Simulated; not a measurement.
Results of a calculation; reference values are marked as such.
Species: Th-. Configuration: [Rn] 6d3 7s2. Level of theory: scalar-relativistic Kohn-Sham, LDA (Slater exchange, Perdew-Wang correlation), spin-polarised, spherical densities, point nucleus; open shells are filled with parallel spins first (spin-orbit coupling, left out, can overturn this in heavy ions); hard spherical wall at 2 bohr (a radial shooting solver on a logarithmic mesh with Libxc functionals).

Unscreened Slater integrals over Kohn-Sham orbitals (eV). They are taken over the spin-up orbitals. Empty in this configuration: 7p.

F0(7s,7s): 20.102
F0(7s,6d): 19.871
G2(7s,6d): 3.3200
F0(7s,6p): 19.512
G1(7s,6p): 2.4349
F0(7s,6s): 19.621
G0(7s,6s): 1.8153
F0(7s,7p): 20.260
G1(7s,7p): 12.024
F0(6d,6d): 19.851
F2(6d,6d): 9.8836
F4(6d,6d): 6.9407
F0(6d,6p): 19.503
F2(6d,6p): 10.044
G1(6d,6p): 11.851
G3(6d,6p): 7.6916
F0(6d,6s): 19.558
G2(6d,6s): 7.5561
F0(6d,7p): 20.031
F2(6d,7p): 9.1923
G1(6d,7p): 2.5984
G3(6d,7p): 2.6554
F0(6p,6p): 19.296
F2(6p,6p): 10.570
F0(6p,6s): 19.411
G1(6p,6s): 12.795
F0(6p,7p): 19.656
F2(6p,7p): 9.4078
G0(6p,7p): 1.8941
G2(6p,7p): 2.6433
F0(6s,6s): 19.585
F0(6s,7p): 19.761
G1(6s,7p): 3.0247
F0(7p,7p): 20.446
F2(7p,7p): 9.4476

Derived for the open shells (J is the average intra-shell exchange parameter used in DFT+U). 6d: Racah B = F2/49 - 5 F4/441 = 0.1230 eV, C = 35 F4/441 = 0.5509 eV, C/B = 4.48, F4/F2 = 0.702, J = (F2 + F4)/14 = 1.202 eV.

Cost: the calculation behind this took 0.32 s (wall time) on one thread (processor not recorded).
